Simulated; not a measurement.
Reactions of `N#Cc1ccccn1`.

Program: an electronic-structure code. Geometries: PBE0-D4/def2-TZVP. ΔE: electronic, gas phase. CCSD(T)/CBS adds triple-zeta CCSD(T) − MP2 to the extrapolated MP2 energy (def2 sets, frozen cores). This one scheme is used for every species, atoms too. DFT in def2-TZVPP. No spin–orbit coupling; open shells (•) take unrestricted orbitals. Spin–orbit coupling would lower the free atoms: a little for C. One conformer a species, not always the lowest.

```tsv
reaction	PBE0-D4 (kcal/mol)	HF/CBS(def2) (kcal/mol)	B2PLYP (kcal/mol)
`N#Cc1ccccn1` + `OCF` → `N#COCF` + `c1ccncc1`	19.6	18.2	20.2
`N#Cc1ccccn1` → `N#Cc1ccncc1`	-0.4	-0.1	-0.3
`N#Cc1ccccn1` + `C[SiH](N)N` → `C[SiH](N)NC#N` + `c1ccncc1`	2.1	1.9	3.7
`N#Cc1ccccn1` + H₂ → `c1ccncc1` + `C#N`	-5.4	-12.1	-7.1
`N#Cc1ccccn1` → 6 C• + 4 H• + 2 N•	1462.6	997.3	1430.0
`N#Cc1ccccn1` + H₂O → `Oc1ccccn1` + `C#N`	2.4	0.6	2.7
```

**Question.** Give the CCSD(T)/CBS values in the same order. (An estimate is asked.)

**Answer.** Computed: 21.3, -0.3, 4.7, -7.6, 1428.1, 3.6 kcal/mol.

Largest T1 diagnostic: 0.014, for `C#N`.

Wall-clock times of runs on species here: PBE0-D4/def2-TZVP vibrational analysis (9 runs), 0.15 s to 4.4 min each. They ran on 2 to 4 threads of various AMD EPYC and Arm Neoverse processors (where recorded), plus one NVIDIA H100 GPU for 2 of the runs. Some shared hosts and GPUs; development build.
